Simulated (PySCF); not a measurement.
From one molecule to another.

First species: C₆H₁₈Ge₃Se₃.
SMILES with atom numbers: `[CH3:1][Ge:2]1([CH3:3])[Se:4][Ge:5]([CH3:6])([CH3:7])[Se:8][Ge:9]([CH3:10])([CH3:11])[Se:12]1` (hydrogens: H13, H14, H15 on C1; H16, H17, H18 on C3; H19, H20, H21 on C6; H22, H23, H24 on C7; H25, H26, H27 on C10; H28, H29, H30 on C11)

Geometry (PBE0-D3(BJ)/def2-SVP, Å), atoms numbered from 1 in this order:
```xyz
30
C6H18Ge3Se3 angstrom
C     -2.1305   -2.7610   -2.0414
Ge    -1.2078   -1.6812   -0.7075
C     -2.0543   -1.8169    1.0413
Se     1.0111   -2.4970   -0.6348
Ge     2.1087   -0.5591    0.1784
C      2.5920    0.6080   -1.3039
C      3.6747   -1.2020    1.1439
Se     0.8278    0.5967    1.8053
Ge    -0.6992    1.7474    0.4041
C      0.0592    3.4248   -0.2377
C     -2.2872    2.0603    1.4898
Se    -1.2509    0.5314   -1.5494
H     -3.1724   -2.4216   -2.1365
H     -1.6309   -2.6757   -3.0159
H     -2.1233   -3.8157   -1.7277
H     -1.4815   -1.2433    1.7824
H     -3.0867   -1.4408    0.9863
H     -2.0657   -2.8747    1.3433
H      1.6937    0.8689   -1.8798
H      3.2923    0.0712   -1.9609
H      3.0733    1.5196   -0.9203
H      4.3157   -1.7811    0.4626
H      4.2451   -0.3468    1.5354
H      3.3689   -1.8466    1.9792
H      0.3018    4.0695    0.6198
H      0.9740    3.2363   -0.8149
H     -0.6712    3.9390   -0.8805
H     -2.0208    2.6299    2.3927
H     -3.0169    2.6364    0.9018
H     -2.7418    1.1063    1.7880
```

Second species: C3H3F3.
SMILES with atom numbers: `[F:1]/[CH:2]=[CH:3]/[CH:4]([F:5])[F:6]` (hydrogens: H7 on C2; H8 on C3; H9 on C4)

Levels: CAM-B3LYP/def2-SVPD for HOMO energy, LUMO energy, HOMO–LUMO gap and static isotropic polarisability; TDDFT CAM-B3LYP/def2-SVPD for lowest singlet excitation; TDA CAM-B3LYP/def2-SVPD for lowest triplet excitation (Tamm–Dancoff). Geometries: PBE0-D3(BJ)/def2-SVP. All species are isolated and taken at one optimised geometry, non-relativistic unless stated; the electronic structure was computed with PySCF and density fitting.

The conformers computed, where there is a choice (atom-mapped SMILES and torsion angles):
- `[F:1]/[CH:2]=[CH:3]/[CH:4]([F:5])[F:6]`: C2–C3–C4–F5 -122°

The conformers of `[CH3][Ge]1([CH3])[Se][Ge]([CH3])([CH3])[Se][Ge]([CH3])([CH3])[Se]1` aren't listed.

```
                                property  column X  column Y
                             HOMO energy  -7.55 eV  -9.66 eV
                             LUMO energy   0.26 eV   0.58 eV
                           HOMO–LUMO gap   7.81 eV  10.24 eV
               lowest singlet excitation   4.66 eV   7.48 eV
lowest triplet excitation (Tamm–Dancoff)   4.31 eV   4.37 eV
         static isotropic polarisability  246.7 au   40.3 au
```

**Question.** Which column belongs to which species?

**Answer.** Column X is the first species and column Y the second. The first has 30 atoms and 252 electrons, the second 9 and 48.

**Question.** How does each property change from the first species to the second?

**Answer.** HOMO energy -2.11 eV; LUMO energy +0.32 eV; HOMO–LUMO gap +2.43 eV; lowest singlet excitation +2.82 eV; lowest triplet excitation (Tamm–Dancoff) +0.06 eV; static isotropic polarisability -206.4 au.

On the first: The vertical singlet–triplet gap S1 − T1 is 0.35 eV (TDDFT singlet less Tamm–Dancoff triplet; S1: HOMO→LUMO, weight 0.66; T1: HOMO→LUMO, weight 0.66). No computed singlet falls in the visible range (750 to 380 nm, 1.65 to 3.26 eV); S1 lies 1.40 eV above its blue end. Relativistic effects, spin–orbit coupling among them, are left out although an element past zinc is present.

On the second: The vertical singlet–triplet gap S1 − T1 is 3.11 eV (TDDFT singlet less Tamm–Dancoff triplet; S1: HOMO→LUMO, weight 0.96; T1: HOMO→LUMO, weight 0.91). The polarisability is 5.97 Å³ as a volume (1 au = 0.148185 Å³), or 0.84 au for each of the 48 electrons.

Cost: of two timed runs behind this (TDDFT CAM-B3LYP/def2-SVPD; inputs of 9 to 30 atoms), the shorter needed 38 s of wall time and the longer 6.6 min, on 1 to 2 threads of Arm Neoverse V1 or Intel Xeon Platinum 8488C. The hosts were shared, so the times are rough.
